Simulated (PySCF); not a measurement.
# Radial density of Pa⁶⁹⁺ (protactinium, charge +69)

BHandHLYP, [Ar] 3d4, high-spin 5D determinant. Calculation: PySCF 2.14, in an uncontracted even-tempered set (17 s from 22 bohr⁻², ratio 2.5; 13 p from 29 bohr⁻², ratio 2.5; 7 d from 29 bohr⁻², ratio 2.5; 4 f from 100 bohr⁻², ratio 2.7; 3 g from 160 bohr⁻², ratio 2.7); scalar relativity by spin-free X2C-1e.

| r (bohr) | 4πr²ρ (e/bohr) | 4πr²(ρα − ρβ) |
| --- | --- | --- |
| 0.0115 | 127.2 | 0.0129 |
| 0.0193 | 113.6 | 0.2082 |
| 0.0325 | 155.6 | 1.9690 |
| 0.0546 | 142.8 | 11.4381 |
| 0.0918 | 90.79 | 30.7888 |
| 0.154 | 87.38 | 23.2964 |
| 0.260 | 8.663 | 2.0725 |
| 0.437 | 0.03287 | 0.0099 |

Densities and radii are taken from the X2C orbitals without a picture-change correction, which distorts them close to the nucleus.

Spin-orbit coupling is strong in this species (close to jj coupling), so the high-spin LS determinant is a model state, not a physical level.
